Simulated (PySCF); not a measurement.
Compound: C3H9Si (charge +1).
Atom-mapped SMILES: `[CH3:1][Si+:2]([CH3:3])[CH3:4]` (hydrogens: H5, H6, H7 on C1; H8, H9, H10 on C3; H11, H12, H13 on C4)

The same species was optimised twice, with GFN2-xTB and with PBE0-D3(BJ)/def2-SVP (PySCF), and the same property calculations (PySCF, gas phase) were run on both structures.

| coordinate | GFN2-xTB | PBE0-D3(BJ)/def2-SVP | change |
| --- | --- | --- | --- |
| Si2–C4 (Å) | 1.879 | 1.827 | -0.052 |
| Si2–C3 (Å) | 1.880 | 1.829 | -0.051 |
| C1–Si2 (Å) | 1.879 | 1.829 | -0.050 |
| C4–H13 (Å) | 1.090 | 1.109 | +0.019 |
| C3–H8 (Å) | 1.090 | 1.106 | +0.016 |
| C3–H10 (Å) | 1.090 | 1.104 | +0.014 |
| C4–H11 (Å) | 1.090 | 1.101 | +0.011 |
| C4–H12 (Å) | 1.090 | 1.100 | +0.010 |
| C3–H9 (Å) | 1.090 | 1.099 | +0.009 |
| Si2–C4–H13 (°) | 110.9 | 107.4 | -3.5 |
| H11–C4–H12 (°) | 107.8 | 110.6 | +2.8 |
| Si2–C3–H8 (°) | 111.4 | 109.0 | -2.4 |
| H9–C3–H10 (°) | 107.6 | 109.6 | +2.0 |
| H8–C3–H9 (°) | 107.3 | 108.9 | +1.6 |
| Si2–C3–H10 (°) | 111.6 | 110.2 | -1.4 |
| Si2–C3–H9 (°) | 112.0 | 113.1 | +1.1 |
| C3–Si2–C4 (°) | 119.6 | 120.6 | +1.0 |

Rotational constants: A = 5413, B = 5323, C = 2823 MHz (GFN2-xTB) against A = 5726, B = 5545, C = 2973 MHz (PBE0-D3(BJ)/def2-SVP). Atoms that the bonding makes alike are paired by their places after alignment. End groups have turned between the structures, so H5, H6, H7 are left out of the comparison.

On the GFN2-xTB structure: lowest triplet, Tamm–Dancoff (eV) 5.07 [wB97X-D/def2-SVPD]; isotropic polarisability (au) 56.4 [wB97X-D/def2-SVPD]; HOMO (eV) -16.58 [wB97X-D/def2-SVPD]; LUMO (eV) -5.88 [wB97X-D/def2-SVPD]; HOMO (eV) -14.77 [PBE0/pcSseg-1]; LUMO (eV) -7.80 [PBE0/pcSseg-1]; GIAO shielding of C1/C3/C4 (mean) (ppm) 166.8 [PBE0/pcSseg-1]; GIAO shielding of Si2 (ppm) -73.3 [PBE0/pcSseg-1]; Si1s of Si2 (eV) 1853.87 [delta-SCF UKS SCAN, pcX-2 on the ionised atom, pcseg-1 elsewhere, spin-free X2C]; Si2p of Si2 (eV) 114.10 [delta-SCF UKS SCAN, pcX-2 on the ionised atom, pcseg-1 elsewhere, spin-free X2C].

What do these properties become on the PBE0-D3(BJ)/def2-SVP structure?

| property | level | on GFN2-xTB | on PBE0-D3(BJ)/def2-SVP | change |
| --- | --- | --- | --- | --- |
| lowest triplet, Tamm–Dancoff (eV) | wB97X-D/def2-SVPD | 5.07 | 5.31 | +0.24 |
| isotropic polarisability (au) | wB97X-D/def2-SVPD | 56.4 | 55.4 | -1.0 |
| HOMO (eV) | wB97X-D/def2-SVPD | -16.58 | -16.59 | -0.01 |
| LUMO (eV) | wB97X-D/def2-SVPD | -5.88 | -5.64 | +0.24 |
| energy, GFN2-xTB geometry as zero (kcal/mol) | wB97X-D/def2-SVPD | 0.0 | -2.6 | -2.6 |
| HOMO (eV) | PBE0/pcSseg-1 | -14.77 | -14.77 | 0.00 |
| LUMO (eV) | PBE0/pcSseg-1 | -7.80 | -7.56 | +0.24 |
| energy, GFN2-xTB geometry as zero (kcal/mol) | PBE0/pcSseg-1 | 0.0 | -2.4 | -2.4 |
| GIAO shielding of C1/C3/C4 (mean) (ppm) | PBE0/pcSseg-1 | 166.8 | 169.8 | +3.0 |
| GIAO shielding of Si2 (ppm) | PBE0/pcSseg-1 | -73.3 | -53.1 | +20.2 |
| Si1s of Si2 (eV) | delta-SCF UKS SCAN, pcX-2 on the ionised atom, pcseg-1 elsewhere, spin-free X2C | 1853.87 | 1853.53 | -0.34 |
| Si2p of Si2 (eV) | delta-SCF UKS SCAN, pcX-2 on the ionised atom, pcseg-1 elsewhere, spin-free X2C | 114.10 | 113.84 | -0.26 |

The heavy atoms differ by 0.045 Å rms after alignment. Among the bonds compared Si2–C3 and Si2–C4 change most and about equally (-0.052 to -0.051 Å). Changes are differences of the printed values. Neither structure is proved a minimum here. Isolated species at its PBE0-D3(BJ)/def2-SVP geometry, gas phase.

wB97X-D is run here without its empirical dispersion term; that term would change no orbital, density or response property at a fixed geometry.

Cost: 7 timed runs behind this (inputs of 13 atoms) needed 12 s to 1.8 min of wall time each (median 14 s), on one thread (processor not recorded). Among them: PBE0/pcSseg-1 NMR shielding (2 runs), 13 to 14 s each; PBE0-D3(BJ)/def2-SVP geometry optimisation, 27 s; TDDFT wB97X-D/def2-SVPD (2 runs), 12 s to 1.8 min each. The times give a sense of scale, and aren't a controlled comparison.
